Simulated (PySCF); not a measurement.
Consider `CCC[BH2-]C#N` ([C4H9BN]-). Non-hydrogen atoms are numbered in `[CH3:1][CH2:2][CH2:3][BH2-:4][C:5]#[N:6]`.

These are calculated values, PBE0-D3(BJ)/ma-def2-TZVP in PySCF (grid level 2) at geometries from PBE0-D3(BJ)/ma-def2-SVP. The prefix ma- adds one diffuse s and one diffuse p function on all atoms but H. Zero-point and thermal terms (298.15 K, 1 bar) come from unscaled GFN2-xTB harmonic frequencies, with soft modes damped to free rotors in the entropy. These were taken at the GFN2-xTB minima.

(1) What are the vertical and the adiabatic detachment energy for forming the radical?

(2) Where does the unpaired spin of the relaxed radical sit?

(3) How far is −ε(HOMO) from the vertical value by ΔSCF?

Results:

(1) 4.85 eV vertical and 4.05 eV adiabatic, the latter with zero-point energy.

(2) C3 (methylene carbon) 0.34, B4 (boron) 0.32, H (on B4) 0.20, N6 (nitrile nitrogen) 0.13 (intrinsic atomic orbital populations).

(3) −ε(HOMO) = 2.88 eV, which is 1.97 eV below the ΔSCF value.

The PySCF run behind this (15 atoms in its input) needed 16 min of wall time on one thread of AMD EPYC, with a peak memory of 0.85 GiB. The host was shared with other jobs, which can slow a run.
